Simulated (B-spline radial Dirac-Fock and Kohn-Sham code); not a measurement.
**Scattering functions of Fm⁴⁸⁺**

System: Fm⁴⁸⁺, [Kr] 4d10 4f6.

These are calculated numbers from a radial atomic solver; the model is Dirac-Fock densities. f₀ is the Fourier transform of the spherical electron density, S the Waller-Hartree incoherent function, and s = sin θ/λ. The electron scattering factor follows from the Mott-Bethe formula f_e = 0.023934 Å⁻¹·(Z − f₀)/s².

```
s (Å⁻¹)      f₀       S  f_e (Å)
      0  52.000   0.000        –
   0.05  51.953   0.035  459.986
    0.1  51.811   0.141  115.335
   0.15  51.576   0.315   51.510
    0.2  51.251   0.557   29.169
   0.25  50.836   0.862   18.827
    0.3  50.336   1.229   13.207
   0.35  49.755   1.652    9.817
    0.4  49.097   2.128    7.615
   0.45  48.366   2.651    6.103
    0.5  47.570   3.217    5.019
    0.6  45.800   4.455    3.603
    0.7  43.838   5.801    2.743
    0.8  41.736   7.213    2.179
    0.9  39.546   8.656    1.786
      1  37.319  10.101    1.500
    1.1  35.100  11.526    1.284
    1.2  32.930  12.914    1.115
    1.4  28.869  15.547    0.869
    1.6  25.322  17.976    0.698
    1.8  22.370  20.218    0.573
      2  20.000  22.298    0.479
    2.5  16.086  26.896    0.321
      3  13.780  30.677    0.229
    3.5  11.981  33.685    0.172
      4  10.317  36.066    0.134
      5   7.546  39.603    0.089
      6   5.867  42.165    0.063
```

f₀ starts at the number of electrons, 52, and has fallen to half at s ≈ 1.56 Å⁻¹. The sum of ⟨r²⟩ over the electrons is 2.570 bohr². For an ion f_e diverges as s goes to zero, because of the net charge.
